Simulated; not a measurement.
Method: frozen-core CCSD(T)/cc-pVTZ // PBE0-D3(BJ)/def2-TZVP run with an electronic-structure code.

Input:
```yaml
crystal:
  periodic: [false, false, false]
  atoms:
    - { symbol: Si, position_ang: [-0.655247, -0.005775, -0.010323] }
    - { symbol: B, position_ang: [1.248095, 0.271022, -0.53431] }
    - { symbol: Br, position_ang: [2.871155, -0.094201, 0.308117] }
    - { symbol: H, position_ang: [-1.272797, -0.873981, -1.048941] }
    - { symbol: H, position_ang: [-1.318772, 1.325451, -0.043745] }
    - { symbol: H, position_ang: [-0.872434, -0.622518, 1.329203] }
basis:
  gaussian: { orbitals: cc-pVTZ }
correlation:
  method: ccsd_t
magnetization:
  spin_polarized: true
  initial_magnetization: 1
```

Output:

```
WARN dft: RAYON_NUM_THREADS=2 ignored (pool sized by the plan → 2); use --threads N
Functional definition: HF
893 factors; integrals over basis functions are off by at most 8.8e-4 eV
mean field evaluation 1: about -78579.4130 eV, gradient 1.0e1 eV
mean field evaluation 2: about -78579.4154 eV, gradient 1.0e1 eV
mean field evaluation 4: about -78581.0688 eV, gradient 2.3e0 eV
mean field evaluation 8: about -78581.1584 eV, gradient 1.7e-1 eV
mean field evaluation 16: about -78581.1396 eV, gradient 7.6e-1 eV
mean field evaluation 32: about -78581.1563 eV, gradient 2.5e-1 eV
mean field evaluation 64: about -78580.0894 eV, gradient 2.3e-2 eV
mean field -78581.15931903 eV, -2887.8043407513 hartree, gradient 7.9e-6 eV, S^2 0.759846; 4 other end points of the search recorded, 0 dependent functions left out
determinant -78581.15931903 eV, -2887.8043407513 hartree, with singles and doubles -78593.92897527 eV, -2888.2736169629 hartree
determinant -78580.08942534 eV, -2887.7650228836 hartree, with singles and doubles -78592.96823550 eV, -2888.2383104274 hartree
15 core orbitals not correlated
reference -78581.15931903 eV, -2887.8043407513 hartree; 14, 13 occupied and 120, 121 virtual orbitals, 893 factors
second order -11.49914252 eV of doubles, -0.00000000 eV of singles
cycle   1  -12.61329526 eV  change   -5.7e-1 eV  update   2.3e-2
cycle   2  -12.63094520 eV  change   -1.8e-2 eV  update   6.2e-3
cycle   3  -12.63207520 eV  change   -1.1e-3 eV  update   3.3e-3
cycle   4  -12.63489242 eV  change   -2.8e-3 eV  update   1.3e-3
cycle   5  -12.63548123 eV  change   -5.9e-4 eV  update   6.6e-4
cycle   6  -12.63561800 eV  change   -1.4e-4 eV  update   2.2e-4
cycle   7  -12.63567636 eV  change   -5.8e-5 eV  update   8.8e-5
cycle   8  -12.63567131 eV  change    5.0e-6 eV  update   3.4e-5
cycle   9  -12.63566107 eV  change    1.0e-5 eV  update   1.3e-5
perturbative correction -0.49953468 eV, -0.0183575608 hartree
Total energy: -78594.29451478 eV, -2888.2870502919 hartree
```

Cost: very roughly 4 core-minutes.
